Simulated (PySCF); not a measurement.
Cost of one run: excited-state job, `C=CCOC(F)(F)CF`.

Method: TDDFT B3LYP/def2-SVPD, vertical, gas phase, core orbitals frozen in the response (PySCF 2.14.0, density-fitted response routines). Geometry: GFN2-xTB. Work: 8 singlets by full TDDFT, 3 Tamm–Dancoff triplets, polarisability, density fitting. The command runs a driver script over a list of jobs; the input below is this job's line of settings and its coordinates in Å.

Command:
```bash
OMP_NUM_THREADS=1 python probes_run.py task.json out
```

Input:
```
{"job": {"kind": "uv", "xc": "B3LYP", "basis": "def2-SVPD", "nstates": 8, "ntriplets": 3}, "charge": 0, "multiplicity": 1}
C      3.150053     0.432617    -0.214171
C      1.922300     0.630688    -0.653592
C      0.781201    -0.295182    -0.384897
O     -0.363137     0.505785    -0.013212
C     -1.489505    -0.171095     0.236349
F     -1.316094    -1.097213     1.225555
F     -1.878748    -0.920136    -0.839558
C     -2.590528     0.822606     0.620295
F     -3.749892     0.174157     0.907467
H      3.951016     1.110658    -0.450670
H      3.407155    -0.421513     0.390261
H      1.666473     1.492286    -1.252654
H      0.531305    -0.862397    -1.291393
H      1.014981    -0.995471     0.423331
H     -2.273859     1.375806     1.508699
H     -2.770320     1.494833    -0.223220
```

Hardware: Arm Neoverse N1, one thread, no GPU (shared host). PySCF's memory limit was set to 1040 MB.

Problem. How large is the basis?

Solution. 248 functions for 72 electrons, with 866 fitting functions; the fitted three-index integrals, 866 × 248 × 249/2 numbers of 8 bytes, come to 200 MiB.

Problem. How long does the run take?

Solution. About 1.9 min. The SCF took 14 cycles.

Problem. Estimate the peak memory.

Solution. About 1.1 GiB. Peak memory is the resident size of the whole Python process, interpreter and libraries included.

Problem. At this speed, how long would 100 such jobs take on 32 cores, one job a core?

Solution. 100/32 gives 4 rounds of 1.9 min, about 7.6 min of wall time and 3.2 core-hours, if the jobs don't slow each other.

The host was shared with other jobs, so the times are rough.

The run converged: HOMO -7.92 eV, LUMO -0.55 eV; lowest singlet 7.23 eV; lowest triplet 4.53 eV (Tamm–Dancoff); mean polarisability 69.7 au.
